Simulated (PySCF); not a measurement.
C₄H₅ (SMILES [CH2-]C#CC), charge -1, singlet, geometry from GFN2-xTB; PySCF with B3LYP/6-31G, C-PCM(dichloromethane).

The PySCF input:
```python
from pyscf import gto, scf, dft, solvent

mol = gto.M(
    atom='''
C    -0.026897    0.018984    2.001013
C    -0.009048   -0.040491    0.661147
C     0.007895   -0.424510   -0.533469
C     0.024449    0.236075   -1.865984
H    -0.956310    0.023990    2.571257
H     0.886961    0.030443    2.595752
H    -0.013754    1.346611   -1.850473
H     0.934334   -0.040729   -2.419680
H    -0.829626   -0.100665   -2.473091
''',
    basis='6-31g',
    charge=-1,
    spin=0,
    verbose=4,
)

mf = dft.RKS(mol)
mf.xc = 'b3lyp'
mf = mf.PCM()
mf.with_solvent.method = 'C-PCM'
mf.with_solvent.eps = 8.93
mf.kernel()
```

The log (banner, timings and long lists left out):

```
PySCF version 2.14.0

[INPUT] verbose = 4
[INPUT] num. atoms = 9
[INPUT] num. electrons = 30
[INPUT] charge = -1
[INPUT] spin (= nelec alpha-beta = 2S) = 0
[INPUT] symmetry False subgroup None
[INPUT] Mole.unit = angstrom
[INPUT] Symbol           X                Y                Z      unit          X                Y                Z       unit  Magmom
[INPUT]  1 C     -0.026897000000   0.018984000000   2.001013000000 AA   -0.050827963572   0.035874560749   3.781366541694 Bohr   0.0
[INPUT]  2 C     -0.009048000000  -0.040491000000   0.661147000000 AA   -0.017098241975  -0.076516900510   1.249386758078 Bohr   0.0
[INPUT]  3 C      0.007895000000  -0.424510000000  -0.533469000000 AA    0.014919387753  -0.802207637139  -1.008110305946 Bohr   0.0
[INPUT]  4 C      0.024449000000   0.236075000000  -1.865984000000 AA    0.046201914019   0.446117094857  -3.526198712820 Bohr   0.0
[INPUT]  5 H     -0.956310000000   0.023990000000   2.571257000000 AA   -1.807163990183   0.045334529728   4.858971525871 Bohr   0.0
[INPUT]  6 H      0.886961000000   0.030443000000   2.595752000000 AA    1.676113373170   0.057528932410   4.905260367292 Bohr   0.0
[INPUT]  7 H     -0.013754000000   1.346611000000  -1.850473000000 AA   -0.025991293117   2.544725986327  -3.496887170902 Bohr   0.0
[INPUT]  8 H      0.934334000000  -0.040729000000  -2.419680000000 AA    1.765635368869  -0.076966655327  -4.572532509088 Bohr   0.0
[INPUT]  9 H     -0.829626000000  -0.100665000000  -2.473091000000 AA   -1.567765925818  -0.190229280329  -4.673464671127 Bohr   0.0

nuclear repulsion = 94.2415887994224
number of shells = 30
number of NR pGTOs = 108
number of NR cGTOs = 46
basis = 6-31g
ecp = {}

******** <class 'pyscf.solvent._attach_solvent.PCMRKS'> ********
method = PCMRKS
initial guess = minao
damping factor = 0
level_shift factor = 0
DIIS = <class 'pyscf.scf.diis.CDIIS'>
diis_start_cycle = 1
diis_space = 8
diis_damp = 0
SCF conv_tol = 1e-09
SCF conv_tol_grad = None
SCF max_cycles = 50
direct_scf = True
direct_scf_tol = 1e-13
XC library pyscf.dft.libxc version 7.1.2
    S. Lehtola, C. Steigemann, M. J. T. Oliveira, and M. A. L. Marques,  SoftwareX 7, 1–5 (2018)
XC functionals = b3lyp
    P. J. Stephens, F. J. Devlin, C. F. Chabalowski, and M. J. Frisch,  J. Phys. Chem. 98, 11623 (1994)
radial grids:
    Treutler-Ahlrichs [JCP 102, 346 (1995); DOI:10.1063/1.469408] (M4) radial grids

becke partition: Becke, JCP 88, 2547 (1988); DOI:10.1063/1.454033
pruning grids: <function nwchem_prune>
grids dens level: 3
symmetrized grids: False
atomic radii adjust function: <function treutler_atomic_radii_adjust>
small_rho_cutoff = 0
******** <class 'pyscf.solvent.pcm.PCM'> (In testing) ********

WARN: PCM is an experimental feature. It is still in testing.
Features and APIs may be changed in the future.

lebedev_order = 29 (302 grids per sphere)
eps = 8.93
frozen = False
Set gradient conv threshold to 3.16228e-05
Initial guess from minao.
tot grids = 105512
PCM E_diel = -0.000209845769716693
Solvent Energy = -0.000209845769716693
init E= -155.614842335772
  HOMO = -0.208344894974976  LUMO = -0.0231378035905759  gap/eV = 5.03974
PCM E_diel = -0.105230277860252
Solvent Energy = -0.105230277860252
cycle= 1 E= -155.281097508866  delta_E= 0.334  |g|= 0.531  |ddm|= 2.95
  HOMO = 0.00603094588601105  LUMO = 0.164536286850093  gap/eV = 4.31315
PCM E_diel = -0.0836586151646787
Solvent Energy = -0.0836586151646787
cycle= 2 E= -155.291548197794  delta_E= -0.0105  |g|= 0.517  |ddm|= 1.82
  HOMO = -0.0836362524075265  LUMO = 0.12090087030641  gap/eV = 5.56574
PCM E_diel = -0.0916766413167839
Solvent Energy = -0.0916766413167839
cycle= 3 E= -155.371481354724  delta_E= -0.0799  |g|= 0.0258  |ddm|= 0.899
  HOMO = -0.0848490851349837  LUMO = 0.119118661413843  gap/eV = 5.55025
PCM E_diel = -0.0920317892520353
Solvent Energy = -0.0920317892520353
cycle= 4 E= -155.371405393134  delta_E= 7.6e-05  |g|= 0.0309  |ddm|= 0.0704
  HOMO = -0.0854832395809166  LUMO = 0.119457513271019  gap/eV = 5.57672
PCM E_diel = -0.0918495250735829
Solvent Energy = -0.0918495250735829
cycle= 5 E= -155.371653251483  delta_E= -0.000248  |g|= 0.00594  |ddm|= 0.0378
  HOMO = -0.0853892982247455  LUMO = 0.11948589659985  gap/eV = 5.57494
PCM E_diel = -0.0918274986491736
Solvent Energy = -0.0918274986491736
cycle= 6 E= -155.371663015579  delta_E= -9.76e-06  |g|= 0.000573  |ddm|= 0.0076
  HOMO = -0.0853841146426224  LUMO = 0.119458963151883  gap/eV = 5.57406
PCM E_diel = -0.0918340369246153
Solvent Energy = -0.0918340369246153
cycle= 7 E= -155.37166308373  delta_E= -6.82e-08  |g|= 0.00037  |ddm|= 0.00137
  HOMO = -0.0853982945057741  LUMO = 0.119468223497387  gap/eV = 5.57470
PCM E_diel = -0.0918332564863079
Solvent Energy = -0.0918332564863079
cycle= 8 E= -155.371663120308  delta_E= -3.66e-08  |g|= 2.23e-05  |ddm|= 0.000359
  HOMO = -0.0853979831984779  LUMO = 0.119468549830121  gap/eV = 5.57470
PCM E_diel = -0.0918330924075144
Solvent Energy = -0.0918330924075144
cycle= 9 E= -155.371663120589  delta_E= -2.8e-10  |g|= 2.62e-06  |ddm|= 7.36e-05
  HOMO = -0.0853981617373072  LUMO = 0.119468689355858  gap/eV = 5.57471
PCM E_diel = -0.0918331213337884
Solvent Energy = -0.0918331213337884
Extra cycle  E= -155.371663120591  delta_E= -2.61e-12  |g|= 2.66e-06  |ddm|= 8.86e-06
converged SCF energy = -155.371663120591
```
